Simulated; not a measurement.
Correlation energies from several functionals, in hartree. Species: Th4+ [Rn]; B3+ [He]; Hs2+ [Rn] 5f14 6d5 7s1; S4+ [Ne] 3s2. All-electron calculation, non-relativistic Kohn-Sham, r2SCAN, spin-polarised, spherical densities, point nucleus; meta-GGA in the generalised Kohn-Sham scheme. Program: a radial shooting solver on a logarithmic mesh with Libxc functionals. Every spin shell is full or empty, so the densities are truly spherical. Functionals are evaluated on that one density, not self-consistently.

functional     Th4+        B3+     Hs2+       S4+
PW92        -9.2446   -0.16270  -11.559   -1.0300
VWN5        -9.2810   -0.16358  -11.605   -1.0349
PZ          -9.2562   -0.16201  -11.569   -1.0281
Wigner      -4.6800   -0.10596  -5.6348  -0.63344
PBEsol      -6.0982  -0.059620  -7.7729  -0.53354
P86         -6.1325  -0.052971  -7.8128  -0.51995
PW91        -5.8555  -0.055411  -7.4784  -0.50197
OP (B88)    -4.6806  -0.069307  -5.8068  -0.50239
revTPSS     -5.4956  -0.049886  -7.0290  -0.46503
SCAN        -5.4735  -0.042333  -7.0440  -0.45459
B95         -6.8357  -0.060327  -8.7531  -0.55464
Tao-Mo      -5.3402  -0.032287  -6.8700  -0.40952

Run times: 4 timed runs behind this took 0.06 to 0.31 s of wall time each, on one thread (processor not recorded).
